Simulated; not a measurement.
Lr II, 102 electrons, occupied as [Rn] 5f14 7s2. Calculated with a radial shooting solver on a logarithmic mesh with Libxc functionals: scalar-relativistic Kohn-Sham, LDA (Slater exchange, VWN5 correlation), spin-polarised, spherical densities, point nucleus; hard spherical wall at 8 bohr.

Normalised radial functions P(r) = r R(r), r in bohr:

r               6s       5f       6d
0.0004883   0.0687   0.0000   0.0000
0.0006671   0.0823   0.0000   0.0000
0.0009041   0.0972   0.0000   0.0000
0.001235    0.1137   0.0000   0.0000
0.001674    0.1302   0.0000   0.0000
0.002287    0.1456   0.0000   0.0001
0.003099    0.1560   0.0000   0.0002
0.004234    0.1574   0.0000   0.0005
0.005738    0.1434   0.0000   0.0011
0.00784     0.1057   0.0001   0.0024
0.01062     0.0406   0.0004   0.0051
0.01452    -0.0537   0.0011   0.0107
0.01967    -0.1549   0.0031   0.0211
0.02687    -0.2251   0.0088   0.0400
0.03642    -0.1999   0.0230   0.0686
0.04976    -0.0361   0.0573   0.1049
0.06744     0.2017   0.1274   0.1307
0.09213     0.3195   0.2549   0.1140
0.1249      0.1056   0.4260   0.0261
0.1706     -0.3201   0.5729  -0.1121
0.2312     -0.3945   0.5369  -0.1810
0.3158      0.1554   0.1821  -0.0654
0.428       0.6242  -0.4054   0.1681
0.5848      0.1906  -0.9364   0.2732
0.7925     -0.7279  -1.0910   0.0839
1.083      -1.1245  -0.8929  -0.2782
1.467      -0.8071  -0.5716  -0.5625
2.005      -0.3285  -0.2908  -0.6620
2.717      -0.0781  -0.1211  -0.5845
3.712      -0.0090  -0.0374  -0.4000
5.03       -0.0005  -0.0081  -0.2014
6.872      0.0000  -0.0009  -0.0521

6s: eigenvalue -79.379 eV, 5 radial nodes at r = 0.0123, 0.0522, 0.135, 0.295, 0.624 bohr, <r> = 1.17 bohr, 90 % of the charge inside 1.66 bohr. 5f: eigenvalue -19.851 eV, 1 radial node at r = 0.350 bohr, <r> = 0.991 bohr, 90 % of the charge inside 1.57 bohr. 6d (empty): eigenvalue -8.263 eV, 3 radial nodes at r = 0.133, 0.345, 0.856 bohr, <r> = 2.60 bohr, 90 % of the charge inside 4.06 bohr.

The calculation behind this took 0.38 s of wall time on one thread (processor not recorded).
